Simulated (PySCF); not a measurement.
Calculation: M06-2X/def2-TZVP (PySCF 2.14.0).

```python
import json, numpy as np
from pyscf import gto, dft
from fastk import lowrank_exchange
atoms = """
O     -1.117101    -0.192871    -0.737701
Si     0.295144     0.008321     0.013846
Cl     1.741541    -0.347043    -1.344636
Cl     0.484185    -1.275398     1.575103
Cl     0.477669     1.895820     0.738513
H     -1.935929    -0.067701    -0.251053
"""
def scf(charge, spin, dm0=None):
    mol = gto.M(atom=atoms, basis='def2-tzvp', ecp={}, charge=charge, spin=spin, verbose=4, max_memory=3780)
    mf = dft.KS(mol, xc='m062x').density_fit(auxbasis="def2-universal-jkfit")
    mf.grids.level = 4
    mf.conv_tol = 1e-8
    mf.max_cycle = 60
    mf.kernel(dm0)
    if not mf.converged:
        mf = mf.newton().run(mf.mo_coeff, mf.mo_occ).undo_soscf()
    return mf
mf = scf(0, 0)
lowrank_exchange(mf)  # same exchange matrices as the stock routine, built faster for response steps
e, occ = np.ravel(mf.mo_energy), np.ravel(mf.mo_occ)
ev = 27.211386245988
occupied, empty = np.sort(e[occ > 0]) * ev, np.sort(e[occ == 0]) * ev
print("highest occupied levels (eV):", np.round(occupied[-6:], 3))
print("lowest empty levels (eV):", np.round(empty[:6], 3))
res = dict(converged=bool(mf.converged), energy=mf.e_tot, dispersion=float(mf.get_dispersion()) if mf.do_disp() else 0.0, nlc=bool(mf.do_nlc()), nao=mf.mol.nao, cycles=mf.cycles,
           occupied=occupied[-8:].tolist(), empty=empty[:8].tolist(), dipole=mf.dip_moment().tolist(), s2=float(mf.spin_square()[0]),
           mulliken=mf.mulliken_pop(verbose=3)[1].tolist(), meta_lowdin=mf.mulliken_meta(verbose=3)[1].tolist())
mf.grids = dft.gen_grid.Grids(mf.mol).set(level=2).build()  # coarser grid for the response steps
for singlet, n in ((True, 6), (False, 3)):
    td = mf.TDA(); td.singlet = singlet; td.nstates = n; td.conv_tol = 1e-4; td.kernel(); td.analyze(verbose=3)
    res["singlets" if singlet else "triplets"] = dict(e=(td.e * ev).tolist(), converged=np.ravel(td.converged).tolist(), f=td.oscillator_strength().tolist() if singlet else None)
json.dump(res, open("result.json", "w"))
```

Output (fastk is a local helper that only speeds up exchange builds; the second block of atomic charges is the meta-Löwdin one):

```
nuclear repulsion = 450.199405692312
number of shells = 67
number of NR pGTOs = 306
number of NR cGTOs = 185
basis = def2-tzvp
ecp = {}

******** <class 'pyscf.df.df_jk.DFRKS'> ********
method = DFRKS
initial guess = minao
damping factor = 0
level_shift factor = 0
DIIS = <class 'pyscf.scf.diis.CDIIS'>
diis_start_cycle = 1
diis_space = 8
diis_damp = 0
SCF conv_tol = 1e-08
SCF conv_tol_grad = None
SCF max_cycles = 60
direct_scf = False
XC library pyscf.dft.libxc version 7.1.2
    S. Lehtola, C. Steigemann, M. J. T. Oliveira, and M. A. L. Marques,  SoftwareX 7, 1–5 (2018)
XC functionals = m062x
    Y. Zhao and D. G. Truhlar,  Theor. Chem. Acc. 120, 215 (2008)
    Y. Zhao and D. G. Truhlar,  Theor. Chem. Acc. 120, 215 (2008)
radial grids:
    Treutler-Ahlrichs [JCP 102, 346 (1995); DOI:10.1063/1.469408] (M4) radial grids

becke partition: Becke, JCP 88, 2547 (1988); DOI:10.1063/1.454033
grids dens level: 4
symmetrized grids: False
small_rho_cutoff = 0
Initial guess from minao.
tot grids = 158960
******** <class 'pyscf.df.df.DF'> ********
auxbasis = def2-universal-jkfit
init E= -1746.77333728149
  HOMO = -0.396648398574026  LUMO = -0.0289229627190153  gap/eV = 10.00632
cycle= 1 E= -1746.03904623744  delta_E= 0.734  |g|= 0.689  |ddm|=  2.2
  HOMO = -0.361703336092049  LUMO = 0.00423185513995696  gap/eV = 9.95760
cycle= 2 E= -1746.01129840719  delta_E= 0.0277  |g|= 0.823  |ddm|= 0.873
  HOMO = -0.385739912032635  LUMO = 0.0271987948621918  gap/eV = 11.23663
cycle= 3 E= -1746.13415132356  delta_E= -0.123  |g|= 0.0544  |ddm|= 0.458
  HOMO = -0.393623475533278  LUMO = 0.0313258074504525  gap/eV = 11.56346
cycle= 4 E= -1746.1346665928  delta_E= -0.000515  |g|= 0.0232  |ddm|= 0.0517
  HOMO = -0.392261273987466  LUMO = 0.0308392637159567  gap/eV = 11.51315
cycle= 5 E= -1746.13476253377  delta_E= -9.59e-05  |g|= 0.00638  |ddm|= 0.0189
  HOMO = -0.391938774970672  LUMO = 0.0314854347734016  gap/eV = 11.52196
cycle= 6 E= -1746.13477151203  delta_E= -8.98e-06  |g|= 0.00215  |ddm|= 0.00617
  HOMO = -0.392097834569935  LUMO = 0.0312902314073577  gap/eV = 11.52098
cycle= 7 E= -1746.13477265977  delta_E= -1.15e-06  |g|= 0.00024  |ddm|= 0.00172
  HOMO = -0.392077286984365  LUMO = 0.0312960448688957  gap/eV = 11.52058
cycle= 8 E= -1746.13477267778  delta_E= -1.8e-08  |g|= 7.37e-05  |ddm|= 0.000305
  HOMO = -0.392079861835819  LUMO = 0.0312987865141336  gap/eV = 11.52072
cycle= 9 E= -1746.13477267935  delta_E= -1.56e-09  |g|= 2.22e-05  |ddm|= 8.1e-05
  HOMO = -0.39208145364475  LUMO = 0.0312974715604719  gap/eV = 11.52073
Extra cycle  E= -1746.13477267945  delta_E= -9.91e-11  |g|= 1.53e-05  |ddm|= 2.88e-05
converged SCF energy = -1746.13477267945
highest occupied levels (eV): [-11.807 -11.657 -11.596 -10.978 -10.86  -10.669]
lowest empty levels (eV): [0.852 1.308 2.256 2.472 2.805 4.07 ]
Dipole moment(X, Y, Z, Debye): -1.61598,  0.13342,  0.52790
 ** Mulliken atomic charges  **
charge of    0O =     -0.50253
charge of    1Si =      0.67720
charge of    2Cl =     -0.16473
charge of    3Cl =     -0.17976
charge of    4Cl =     -0.17971
charge of    5H =      0.34954
 ** Mulliken atomic charges  **
charge of    0O =     -0.75046
charge of    1Si =      1.19845
charge of    2Cl =     -0.25883
charge of    3Cl =     -0.28071
charge of    4Cl =     -0.28069
charge of    5H =      0.37224
tot grids = 63744

******** <class 'pyscf.tdscf.rks.TDA'> for <class 'pyscf.df.df_jk.DFRKS'> ********
nstates = 6 singlet
deg_eia_thresh = 1.000e-03
wfnsym = None
conv_tol = 0.0001
eigh lindep = 1e-12
eigh level_shift = 0
eigh max_cycle = 100

Excitation energies (eV)
[8.16500613 8.32346631 8.47512586 8.86389763 9.00686341 9.04631436]

** Singlet excitation energies and oscillator strengths **
Excited State   1:      8.16501 eV    151.85 nm  f=0.0001
Excited State   2:      8.32347 eV    148.96 nm  f=0.0076
Excited State   3:      8.47513 eV    146.29 nm  f=0.0288
Excited State   4:      8.86390 eV    139.88 nm  f=0.0040
Excited State   5:      9.00686 eV    137.66 nm  f=0.0003
Excited State   6:      9.04631 eV    137.05 nm  f=0.0431

******** <class 'pyscf.tdscf.rks.TDA'> for <class 'pyscf.df.df_jk.DFRKS'> ********
nstates = 3 triplet
deg_eia_thresh = 1.000e-03
wfnsym = None
conv_tol = 0.0001
eigh lindep = 1e-12
eigh level_shift = 0
eigh max_cycle = 100

Excitation energies (eV)
[7.73005547 7.87853929 7.96340069]

** Triplet excitation energies and oscillator strengths **
Excited State   1:      7.73006 eV    160.39 nm  f=0.0000
Excited State   2:      7.87854 eV    157.37 nm  f=0.0000
Excited State   3:      7.96340 eV    155.69 nm  f=0.0000
```

Cost: roughly 16 core-minutes.
